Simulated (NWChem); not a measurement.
C2H5Au; SMILES of its parts C=C.[AuH]

```xyz
8

Au     0.0000     0.0000     0.3883
H      0.0000     0.0000     1.9931
C      0.0000    -0.6887    -1.8016
C      0.0000     0.6887    -1.8016
H      0.9369    -1.2613    -1.8986
H     -0.9369    -1.2613    -1.8986
H     -0.9369     1.2613    -1.8986
H      0.9369     1.2613    -1.8986
```
Atoms are numbered in this order, from 1.

Level: PBE-D3(BJ)/def2-SVP with def2 effective core potentials on Au (NWChem), optimised geometry, unscaled harmonic frequencies. def2 effective core potentials on Au; no spin-orbit coupling.

### Question
List the harmonic frequencies with IR intensities, and the thermochemistry.

### Answer
```tsv
frequency (cm⁻¹)	IR intensity (km/mol)
257	0.3
277	3.3
463	2.0
498	6.6
589	9.3
790	1.6
932	7.4
947	29.9
994	0.0
1169	0.0
1282	0.9
1390	8.2
1554	0.1
2109	61.5
3067	0.1
3076	1.0
3162	0.0
3179	0.2
```

```
Item                                                                               Result
-----------------------------------------------------------------------  ----------------
zero-point energy                                                           36.8 kcal/mol
thermal correction to the enthalpy at 298.15 K (with zero-point energy)     40.3 kcal/mol
heat capacity Cv                                                         15.6 cal/(mol K)
entropy at 298.15 K and 1 atm (symmetry number 2)                        70.9 cal/(mol K)
```

Rigid rotor and harmonic oscillator.
